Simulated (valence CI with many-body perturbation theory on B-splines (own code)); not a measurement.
# Questions on Mt⁹⁵⁺

Method: relativistic CI+MBPT: four valence electrons over a frozen Dirac-Fock core [Ne], a basis of 9 s, 9 p, 8 d, 6 f, 3 g, 1 h functions for each j, with the one-electron correlation potential Σ1 (screened to all orders), the two-electron term Σ2, the three-electron term Σ3, Breit, model QED; selected single and double excitations, second order for the rest, scaled by the run's own slope (own B-spline code, finite nucleus).

The last digits are not significant, and no measured levels were compared; by estimate large intervals hold to a few tenths of a per cent, small ones and those within an open d or f shell to about a per cent.

Levels are named by their leading jj configuration (3d3/2^4 stands for four electrons in 3d with j = 3/2), which in mixed levels can hold well under half, so a name can repeat and another be missing.

Rates and lifetimes use the calculated energies. Strong lines usually hold to 10 to 20 %, long lifetimes can be off by a factor of two.

Question: What is the ground level?

Answer: (3s^2 3p1/2^2) J=0, composition 67 % 3s2 3p2 3P + 33 % 3s2 3p2 1S.

Question: Where does the other parity begin?

Answer: At (3s 3p1/2^2 3p3/2) J=2, 23192 × 10³ cm⁻¹.

Question: Name the longest-lived excited levels whose lifetime is computed, and their main decay.

Answer: (3s^2 3p1/2 3p3/2) J=2 at 20693 × 10³ cm⁻¹ lives 93.1 ps, mostly by E2 to (3s^2 3p1/2^2) J=0; (3s^2 3p1/2 3d3/2) J=2 at 23497 × 10³ cm⁻¹ lives 30.6 ps, mostly by E1 to (3s^2 3p1/2 3p3/2) J=2.

Question: What are the static dipole polarisabilities of the lowest levels?

Answer: (3s^2 3p1/2^2) J=0 0.000179 bohr³, of which the core gives 7.10e-06.

Question: How well does LS coupling describe the low levels?

Answer: Among the lowest 20 levels the leading LS term, summed over configurations, holds 58 % on average. For single configurations the figures are 53 % in LS and 91 % in jj coupling. Terms mix most in the J = 2 level at 30472 × 10³ cm⁻¹, where the leading one holds 27 %.

Run time: the run behind this took 31 s of wall time on one thread of Arm Neoverse V1. The host was shared, so the time is rough.
